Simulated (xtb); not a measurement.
xtb input (GFN-FF):

```bash
xtb mol.xyz --gfnff --opt tight --chrg 0 --uhf 1
```
mol.xyz:
```
3

As    -0.02388811    -0.04908631    -0.02812370
H     -0.00211194     1.45250692    -0.32091890
H      0.79041952     0.16734137     1.24900104
```

End of the output:

```
         :::::::::::::::::::::::::::::::::::::::::::::::::::::
         ::                     SUMMARY                     ::
         :::::::::::::::::::::::::::::::::::::::::::::::::::::
         :: total energy              -0.193409942674 Eh    ::
         :: gradient norm              0.000251217148 Eh/a0 ::
         ::.................................................::
         :: bond energy               -0.201710573985 Eh    ::
         :: angle energy               0.000000629333 Eh    ::
         :: torsion energy             0.000000000000 Eh    ::
         :: repulsion energy           0.009286791212 Eh    ::
         :: electrostat energy        -0.000526047609 Eh    ::
         :: dispersion energy         -0.000460741624 Eh    ::
         :: HB energy                  0.000000000000 Eh    ::
         :: XB energy                  0.000000000000 Eh    ::
         :: bonded atm energy          0.000000000000 Eh    ::
         :: external energy            0.000000000000 Eh    ::
         :: add. restraining           0.000000000000 Eh    ::
         :: total charge               0.000000000000 e     ::
         :::::::::::::::::::::::::::::::::::::::::::::::::::::

           -------------------------------------------------
          |                Property Printout                |
           -------------------------------------------------

molecular dipole:
                 x           y           z       tot (Debye)
 q only:       -0.029      -0.061      -0.035       0.192
           -------------------------------------------------
          |                Geometry Summary                 |
           -------------------------------------------------

      molecular mass/u    :       76.9374761
   center of mass at/Å    :        0.0720097       0.1479687       0.0847777
  moments of inertia/u·Å² :        0.1056767E+01   0.3308443E+01   0.4365210E+01
rotational constants/cm⁻¹ :        0.1595209E+02   0.5095337E+01   0.3861815E+01

 * 2 selected distances

     #   Z          #   Z                                           value/Å
     1  33 As       2   1 H                                       1.4763180 (min)
     1  33 As       3   1 H                                       1.4763180 (max)

 * 1 distinct bonds (by element types)

   Z      Z             #   av. dist./Å        max./Å        min./Å
   1 H   33 As          2     1.4763180     1.4763180     1.4763180

optimized geometry written to: xtbopt.xyz

           -------------------------------------------------
          | TOTAL ENERGY               -0.193409942674 Eh   |
          | GRADIENT NORM               0.000251217148 Eh/α |
           -------------------------------------------------
########################################################################
[WARNING] Runtime exception occurred
-1- gfnff_setup: Could not read topology file.
########################################################################

------------------------------------------------------------------------
------------------------------------------------------------------------
 total:
 SCF:
 ANC optimizer:
Note: The following floating-point exceptions are signalling: IEEE_UNDERFLOW_FLAG IEEE_DENORMAL
normal termination of xtb
```
